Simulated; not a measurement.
Reactions of Al2H6OSi (`[AlH2][O][SiH2][AlH2]`).

Computed with an electronic-structure code on PBE0-D4/def2-TZVP structures; ΔE is electronic, products minus reactants. CCSD(T)/CBS adds triple-zeta CCSD(T) − MP2 to the extrapolated MP2 energy (def2 sets, frozen cores). This one scheme is used for every species. Functionals use def2-TZVPP. B3LYP here is the variant with VWN-RPA as its local correlation; programs differ in this. One conformer a species, not always the lowest. Close contacts that the SMILES don't draw, and that count in the energies: H···Al 1.99 Å in `[AlH2][SiH2][SiH]1C[SiH2]1`; Al···F 2.00 Å in `FC[S][AlH2]`.

```csv
reaction,CCSD(T)/CBS(def2) (kcal/mol)
`[AlH2][O][SiH2][AlH2]` + `CC(N)=S` → `CC(=S)[NH][AlH2]` + `[AlH2][O][SiH3]`,-25.4
`[AlH2][O][SiH2][AlH2]` + `O[Si](O)(O)O` → `O[Si](O)(O)[O][AlH2]` + `[AlH2][O][SiH3]`,-42.0
`[AlH2][O][SiH2][AlH2]` + `N[Si]1(Cl)CO1` → `[AlH2][NH][Si]1(Cl)CO1` + `O[SiH2][AlH2]`,?
`[AlH2][O][SiH2][AlH2]` + `[AlH2][SiH]1C[SiH2]1` → `[AlH2][SiH2][SiH]1C[SiH2]1` + `[AlH2][O][AlH2]`,?
`[AlH2][O][SiH2][AlH2]` + `BC` → `CB[SiH2][AlH2]` + `[OH][AlH2]`,22.8
`[AlH2][O][SiH2][AlH2]` + `N=C(N)O` → `N=C(O)[NH][AlH2]` + `[AlH2][O][SiH3]`,-29.6
`[AlH2][O][SiH2][AlH2]` + `FCS` → `FC[S][AlH2]` + `[AlH2][O][SiH3]`,-32.7
`[AlH2][O][SiH2][AlH2]` + `F[SiH2]F` → `F[SiH](F)[AlH2]` + `O[SiH2][AlH2]`,43.1
`[AlH2][O][SiH2][AlH2]` + `C=CCS` → `[AlH2][SiH2]S` + `C=CC[O][AlH2]`,?
`[AlH2][O][SiH2][AlH2]` + `NCN` → `NC[NH][AlH2]` + `O[SiH2][AlH2]`,14.7
```

Q: Fill in the missing values. (An estimate is asked.)

A: the program gave: `[AlH2][O][SiH2][AlH2]` + `N[Si]1(Cl)CO1` → `[AlH2][NH][Si]1(Cl)CO1` + `O[SiH2][AlH2]`: +13.0 kcal/mol; `[AlH2][O][SiH2][AlH2]` + `[AlH2][SiH]1C[SiH2]1` → `[AlH2][SiH2][SiH]1C[SiH2]1` + `[AlH2][O][AlH2]`: -14.1 kcal/mol; `[AlH2][O][SiH2][AlH2]` + `C=CCS` → `[AlH2][SiH2]S` + `C=CC[O][AlH2]`: +18.4 kcal/mol.

Largest T1 diagnostic: 0.017, for `CC(=S)[NH][AlH2]`.

Wall times of runs on species here (5 to 14 atoms): PBE0-D4/def2-TZVPP single point (26 runs), 0.6 to 9 s each on 2 to 4 threads; PBE0-D4/def2-TZVP relaxation (26 runs), 2.6 s to 4.6 min each on 2 to 4 threads; CCSD(T)/def2-TZVPP single point (26 runs), 1.7 s to 11 min each on 2 to 4 threads, plus one NVIDIA H100 GPU for one of the runs; PBE0-D4/def2-TZVP vibrational analysis (20 runs), 4.1 s to 6.6 min each on 2 to 4 threads. They ran on various AMD EPYC, Arm Neoverse and Intel Xeon processors (where recorded). Some hosts and some GPUs were shared with other jobs. The program was a development build.
